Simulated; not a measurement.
sodium atom (Na), doublet.

Input for the program:
Input:
```yaml
crystal:
  periodic: [false, false, false]
  atoms:
    - {symbol: Na, position_ang: [0.00000000, 0.00000000, 0.00000000]}
basis:
  gaussian:
    orbitals: 6-311G__.json
hamiltonian:
  xc: blyp
magnetization: {spin_polarized: true, initial_magnetization: 1}
accuracy: high
```
The basis file holds 6-311G** in the JSON format of the Basis Set Exchange, with Cartesian d functions.

### Question
What does this run give for the number of basis functions, <S^2>?

### Answer

```json
{
 "number_of_basis_functions": "27",
 "<S^2>": "0.750"
}
```
